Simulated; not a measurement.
Consider the substitution at a C–C bond: `CC[S][SnH3]` + `C=C1C=C1O` → `C=C1C=C1OC` + `C[S][SnH3]`.

Gas-phase electronic energies from the program, PBE0-D4/def2-TZVP geometries. CCSD(T)/CBS adds triple-zeta CCSD(T) − MP2 to the extrapolated MP2 energy (def2 sets, frozen cores). DFT in def2-TZVPP. B3LYP here is the variant with VWN-RPA as its local correlation; programs differ in this. Elements past krypton have def2 core potentials. For Sn outer-core shells are correlated without core-valence functions, which leaves a few kJ/mol of doubt a bond. One conformer a species, not always the lowest.

| level | ΔE (kJ/mol) | difference from CCSD(T)/CBS |
| --- | --- | --- |
| PBE-D4 | 46.1 | -2.7 |
| r2SCAN-D4 | 44.5 | -4.3 |
| PBE0-D4 | 47.9 | -0.9 |
| B3LYP-D4 | 40.9 | -7.9 |
| ωB97X-V | 42.6 | -6.2 |
| ωB97M-V | 46.0 | -2.8 |
| B2PLYP | 41.6 | -7.2 |
| PBE | 44.4 | -4.4 |
| r2SCAN | 44.3 | -4.5 |
| PBE0 | 46.4 | -2.4 |
| B3LYP | 37.8 | -11.0 |
| HF/def2-TZVPP | 33.3 | -15.5 |
| MP2/def2-TZVPP | 50.7 | 1.9 |
| SCS-MP2/def2-TZVPP | 45.0 | -3.8 |
| CCSD/def2-TZVPP | 45.1 | -3.7 |
| CCSD(T)/def2-TZVPP | 45.8 | -3.0 |
| HF/def2-QZVPP | 33.3 | -15.5 |
| MP2/def2-QZVPP | 52.4 | 3.6 |
| SCS-MP2/def2-QZVPP | 46.8 | -2.0 |
| HF/CBS(def2) | 33.2 | -15.6 |
| MP2/CBS(def2) | 53.7 | 4.9 |
| CCSD/CBS(def2) | 48.1 | -0.7 |
| CCSD(T)/CBS | 48.8 | 0 |

Largest T1 diagnostic among the species: 0.013.

In def2-TZVPP, CCSD(T) changes the Hartree–Fock value by +12.5 kJ/mol (the triples alone add +0.7 kJ/mol) and MP2 changes it by +17.3 kJ/mol. The D4 term adds +3.0 kJ/mol with B3LYP and +1.5 kJ/mol with PBE0; it sums over pairs of atoms, weighted by their polarisabilities, and B3LYP, whose exchange is more repulsive, gets the larger term.

CCSD(T)/CBS has its own doubt, a few kJ/mol and more with outer-core shells, so smaller differences from it don't rank the levels.

Wall times of runs on species here (9 to 12 atoms): PBE-D4/def2-TZVPP single point (4 runs), 2.6 to 3.8 s each; r2SCAN-D4/def2-TZVPP single point (4 runs), 4.6 to 8.5 s each; MP2/def2-QZVPP single point (4 runs), 19 to 27 s each; CCSD(T)/def2-TZVPP single point (4 runs), 92 s to 4.3 min each. They ran on 2 to 4 threads of Arm Neoverse V1 or Arm Neoverse V2 (where recorded). Some hosts were shared with other jobs. The program was a development build.
